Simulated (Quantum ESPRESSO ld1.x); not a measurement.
The numbers below are computed, except where a source is named.
Problem. The mean radii <r> (bohr) of the occupied orbitals of an atom or ion are listed with their occupations. Code: ld1.x of Quantum ESPRESSO 7.5. Model: scalar-relativistic Kohn-Sham, LDA (Slater exchange, Perdew-Zunger correlation), spin-polarised, spherical densities, point nucleus.

| orbital | occ. | <r> |
|---|---|---|
| 1s up | 1 | 0.01320 |
| 1s down | 1 | 0.01320 |
| 2s up | 1 | 0.05512 |
| 2s down | 1 | 0.05510 |
| 2p up | 3 | 0.05159 |
| 2p down | 3 | 0.05156 |
| 3s up | 1 | 0.1364 |
| 3s down | 1 | 0.1365 |
| 3p up | 3 | 0.1387 |
| 3p down | 3 | 0.1389 |
| 3d up | 2 | 0.1242 |

Name the element and its charge. Open shells, if any, are filled with parallel spins first.

Solution. Z = 94, plutonium, charge +74: Pu74+ in [Ar] 3d2. The 1s radius gives Z: for a bare nucleus <r> = (2 gamma + 1)/(2Z) with gamma = sqrt(1 - (Z/c)^2), 0.01306 bohr for Z = 94, and screening makes it slightly larger (0.01320 here). The occupations add up to 20, and the charge is Z minus that.

Run time: the run behind this needed 0.73 s (wall time) on one thread of Intel Xeon at 2.6 GHz. The host was shared with other jobs.
